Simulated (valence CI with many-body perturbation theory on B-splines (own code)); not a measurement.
**Np V: electric-dipole lines**

Method: relativistic CI+MBPT: three valence electrons over a frozen Dirac-Fock core [Rn], radial functions for each j: 8 s, 8 p, 9 d, 9 f, 6 g, 3 h, 2 i, with the one-electron correlation potential Σ1 (screened to all orders), the two-electron term Σ2, the three-electron term Σ3, Breit, model QED; the open f shell's mean field enters the energy denominators; selected single and double excitations, second order for the rest, scaled by the run's own slope (own B-spline code, finite nucleus).

Against measured spectra of neutral and singly charged lanthanides and actinides this method errs by a few hundred cm⁻¹ within a configuration and by up to about 5,000 between configurations. No measured spectrum was set against this ion. As an estimate, terms of the open shell hold to a few per cent of their energy, and close levels can change places. Core correlation moves these levels by up to 41000 cm⁻¹, and in measured spectra 5 to 20 % of such shifts remained as error; rates that hang on mixing are uncertain with them.

Lines 151 to 170 of 170 in falling wavelength, among levels below 11.243 eV, chosen from the strongest by gf and those to the six lowest levels. Wavelengths and rates use the calculated energies, so an error of 2000 cm⁻¹ moves a line at 124.9 nm by 2.5 % and its rate by three times that or more. Electric multipoles are in the length gauge, E1 and E2 with the static RPA response of the core. Weak lines are less certain than strong ones. Lines between different terms over intervals too small for the method are left out, as are lines whose strength nearly cancels. Where a level lies close to another of its J and parity, the split of strength between their lines is uncertain. The highest levels of a list are the least certain.

Names give the largest LS component (configuration and term), which can be under half, so a name can repeat, a term be missing and a line seem to break the LS rules; names also repeat where a configuration has a term twice. Letters in brackets count levels of one name in rising energy.

| λ vac (nm) | Upper | Lower | A (s⁻¹) | log gf | Branch % |
| --- | --- | --- | --- | --- | --- |
| 124.9 | 5f2 6d 4H_7/2 [b] | 5f3 4I°_9/2 | 3.21e+08 | -0.22 | 94.4 |
| 124.4 | 5f2 6d 4I_13/2 | 5f3 4I°_11/2 | 4.89e+06 | -1.80 | 3.0 |
| 123.2 | 5f2 6d 4F_3/2 [c] | 5f3 4F°_3/2 | 8.66e+06 | -2.10 | 3.3 |
| 123.2 | 5f2 6d 4G_7/2 [a] | 5f3 4I°_9/2 | 1.34e+08 | -0.61 | 74.7 |
| 123.1 | 5f2 6d 4H_9/2 [c] | 5f3 4I°_11/2 | 2.82e+08 | -0.19 | 76.8 |
| 122.8 | 5f2 6d 4I_11/2 | 5f3 4I°_9/2 | 4.56e+06 | -1.91 | 3.3 |
| 122.2 | 5f2 6d 4G_11/2 | 5f3 4I°_11/2 | 8.84e+05 | -2.62 | 1.4 |
| 120.8 | 5f2 6d 4G_9/2 | 5f3 4I°_11/2 | 5.32e+07 | -0.93 | 39.4 |
| 120.0 | 5f2 6d 4H_9/2 [a] | 5f3 4I°_9/2 | 4.12e+04 | -4.05 | 0.1 |
| 119.0 | 5f2 6d 2I_13/2 | 5f3 4I°_11/2 | 5.08e+05 | -2.82 | 1.1 |
| 118.9 | 5f2 6d 4H_11/2 | 5f3 4I°_11/2 | 6.73e+05 | -2.77 | 1.1 |
| 117.3 | 5f2 6d 4H_9/2 [b] | 5f3 4I°_9/2 | 1.14e+06 | -2.63 | 0.5 |
| 115.2 | 5f2 6d 2F_7/2 [a] | 5f3 4I°_9/2 | 7.07e+06 | -1.95 | 6.1 |
| 114.7 | 5f2 6d 4H_9/2 [c] | 5f3 4I°_9/2 | 1.16e+07 | -1.64 | 3.1 |
| 113.9 | 5f2 6d 4G_11/2 | 5f3 4I°_9/2 | 3.30e+04 | -4.11 | 0.1 |
| 113.0 | 5f2 6d 4G_7/2 [b] | 5f3 4I°_9/2 | 6.06e+03 | -5.03 | 0.0 |
| 112.7 | 5f2 6d 4G_9/2 | 5f3 4I°_9/2 | 2.87e+06 | -2.26 | 2.1 |
| 112.0 | 5f2 6d 2F_7/2 [b] | 5f3 4I°_9/2 | 1.41e+07 | -1.67 | 5.6 |
| 111.0 | 5f2 6d 4H_11/2 | 5f3 4I°_9/2 | 3.40e+04 | -4.12 | 0.1 |
| 110.6 | 5f2 6d 4F_7/2 | 5f3 4I°_9/2 | 9.54e+04 | -3.85 | 0.1 |

Timing: the run behind this took 5.2 min (wall time) on one thread of Intel Xeon at 2.3 GHz. The host was shared with other jobs.
